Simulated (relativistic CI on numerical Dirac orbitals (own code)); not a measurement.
**Hyperfine structure of Th48+, mass number 229**

Calculated at this level of theory: Dirac-Coulomb-Breit CI, separate exchange-only KLI orbitals for each configuration, model QED, unscaled Slater integrals (own radial code, finite nucleus).

Configurations in the expansion (outside the closed core [Ar] 3d10): 4s²4p⁶4d⁶, 4s²4p⁶4d⁵4f, 4s²4p⁵4d⁷, 4s²4p⁴4d⁸, 4s4p⁶4d⁷, 4s4p⁶4d⁶4f, 4p⁶4d⁸, 4s4p⁵4d⁸, 4s²4p⁶4d⁵5s, 4s²4p⁶4d⁵5d, 4s²4p⁴4d⁷5s, 4s²4p⁶4d⁴5s², 4s4p⁶4d⁶5s, 4s²4p⁶4d⁵6s, 4p⁶4d⁷5s, 4s4p⁶4d⁵5s². Levels of other configurations are missing.

Nuclear spin I = 5/2, μ = 0.46 μN, Q = 3.11 b (tables of Stone and Pyykkö). The electronic factors are computed for point nuclear moments, without core polarisation or the Bohr-Weisskopf and QED corrections.

```json
{"Level": "4s²4p⁶4d⁶ ⁵D3", "E (cm⁻¹)": "373576", "A (MHz)": "2651", "B (MHz)": "-880"}
{"Level": "4s²4p⁶4d⁶ ³G5", "E (cm⁻¹)": "418780", "A (MHz)": "5290", "B (MHz)": "68200"}
{"Level": "4s²4p⁶4d⁶ ³H6", "E (cm⁻¹)": "422735", "A (MHz)": "5923", "B (MHz)": "-134000"}
{"Level": "4s²4p⁶4d⁶ ³P1", "E (cm⁻¹)": "506952", "A (MHz)": "2562", "B (MHz)": "94000"}
```

Levels with J = 0, under 50 % of one LS term, or S terms without an open s electron are left out. Small factors come from cancelling terms and can be off by tens of per cent or more.

At this charge energies of transitions that change n are usually good to better than 1 %, and those within a shell (Δn = 0) to a few per cent.

**Question.** Give the hyperfine levels of 4s²4p⁶4d⁶ ⁵D3 relative to its centre of gravity.

**Answer.** With K = F(F + 1) − I(I + 1) − J(J + 1), E = AK/2 + B[¾K(K + 1) − I(I + 1)J(J + 1)]/[2I(2I − 1)J(2J − 1)]: F = 1/2: -27040, F = 3/2: -22820, F = 5/2: -15890, F = 7/2: -6363, F = 9/2: 5566, F = 11/2: 19660 MHz.

LS names give the leading component of a level, which can be under half, so a name can repeat, a term be missing and a line seem to break the LS rules.

The run behind this needed 2.6 s of wall time on one thread (processor not recorded).
